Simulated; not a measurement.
Results of a calculation; reference values are marked as such.
Ionisation of the berkelium ion Bk+, [Rn] 5f9 7s1, to Bk2+, [Rn] 5f9, under several functionals. Scalar-relativistic Kohn-Sham, spin-polarised, spherical densities, finite nucleus; open shells are filled with parallel spins first (spin-orbit coupling, left out, can overturn this in heavy ions); a radial shooting solver on a logarithmic mesh with Libxc functionals.

| functional | E(Bk+) (hartree) | Exc (hartree) | IE (eV) | -e(HOMO) (eV) | <r> HOMO (bohr) | IE error (eV) |
|---|---|---|---|---|---|---|
| PBEsol | -32040.4812 | -512.3645 | 12.434 | 8.446 | 1.259 | +0.534 |
| revPBE | -32048.6117 | -520.4414 | 12.341 | 8.314 | 1.262 | +0.441 |
| LDA (Slater exchange, Perdew-Zunger correlation) | -32032.4956 | -504.4611 | 12.705 | 8.787 | 1.261 | +0.805 |
| OLYP | -32058.1607 | -530.3366 | 12.125 | 8.415 | 1.262 | +0.225 |
| TASK exchange with Perdew-Wang LDA correlation | -32049.5306 | -516.1433 | 11.269 | 6.875 | 1.249 | -0.631 |
| BP86 | -32051.0261 | -522.8116 | 12.546 | 8.555 | 1.262 | +0.646 |
| exchange-only B88 | -32044.0493 | -515.7717 | 12.030 | 7.079 | 1.270 | +0.130 |
| RPBE | -32048.8449 | -520.6764 | 12.356 | 8.315 | 1.263 | +0.456 |
| PBE | -32048.0188 | -519.8354 | 12.478 | 8.374 | 1.261 | +0.578 |
| MS2 meta-GGA | -32047.5124 | -517.7896 | 12.377 | 8.308 | 1.261 | +0.477 |

NIST Atomic Spectra Database: 11.9 eV (semi-empirical). Closest: exchange-only B88. The Delta-SCF values span 1.44 eV, the total energies 25.67 hartree. The highest occupied level is 5f. Open shells are spherical and high-spin; term and fine-structure splittings are not resolved. Spin-orbit splitting is averaged out at the scalar-relativistic level.

Time and hardware: 20 timed runs behind this took 0.34 to 0.39 s of wall time each (median 0.36 s), on one thread (processor not recorded).
